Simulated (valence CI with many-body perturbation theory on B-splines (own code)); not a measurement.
# Ac XXV: key properties

Method: valence CI with perturbative core correlation (CI+MBPT): five valence electrons over a frozen Dirac-Fock core [Kr] 4d10 4f14, a basis of 9 s, 9 p, 8 d, 6 f, 3 g, 1 h functions for each j, with the one-electron correlation potential Σ1 (screened to all orders), the two-electron term Σ2, the three-electron term Σ3, Breit, model QED; selected single and double excitations, second order for the rest, scaled by the run's own slope (own B-spline code, finite nucleus).

No measured levels were compared; by estimate levels hold to about 250 cm⁻¹ or 0.2 % of their energy and the worst to 1 %, as in measured heavy ions of charge 2 to 7; those with d or f electrons hold less well. The list stops below the first excitations out of the core.

Levels are named by their leading jj configuration (3d3/2^4 stands for four electrons in 3d with j = 3/2), which in mixed levels can hold well under half, so a name can repeat and another be missing.

Rates and lifetimes use the calculated energies. Strong lines usually hold to 10 to 20 %, long lifetimes can be off by a factor of two.

Question: What is the ground level?

Answer: (5s^2 5p1/2^2 5p3/2) J=3/2, composition 47 % 5s2 5p3 2P° + 26 % 5s2 5p3 4S° + 26 % 5s2 5p3 2D°, g = 1.367.

Question: Name the longest-lived excited levels whose lifetime is computed, and their main decay.

Answer: (5s^2 5p1/2 5p3/2^2) J=5/2 at 429630 cm⁻¹ lives 2.94 μs, mostly by M1 to (5s^2 5p1/2^2 5p3/2) J=3/2; (5s^2 5p1/2 5p3/2^2) J=1/2 at 461150 cm⁻¹ lives 1.09 μs, mostly by M1 to (5s^2 5p1/2^2 5p3/2) J=3/2; (5s^2 5p1/2 5p3/2^2) J=3/2 at 404820 cm⁻¹ lives 790 ns, mostly by M1 to (5s^2 5p1/2^2 5p3/2) J=3/2.

Question: Among levels below 969460 cm⁻¹, which E1 lines absorb most strongly from the ground level?

Answer: to (5s 5p1/2^2 5p3/2^2) J=5/2 at 11.02 nm, f = 0.490; to (5s 5p1/2^2 5p3/2^2) J=3/2 at 10.36 nm, f = 0.439; to (5s^2 5p1/2^2 5d5/2) J=5/2 at 11.83 nm, f = 0.157.

Question: How well does LS coupling describe the low levels?

Answer: Among the lowest 10 levels the leading LS term, summed over configurations, holds 58 % on average. For single configurations the figures are 56 % in LS and 90 % in jj coupling. Terms mix most in the J = 5/2 level at 845480 cm⁻¹, where the leading one holds 36 %.

Question: What are the static dipole polarisabilities of the lowest levels?

Answer: (5s^2 5p1/2^2 5p3/2) J=3/2 0.205 (tensor 0.0076) bohr³, of which the core gives 0.0392.

Timing: the calculation behind this took 1.8 min (wall time) on one thread of Arm Neoverse V1. The host was shared with other jobs, which can slow a run.
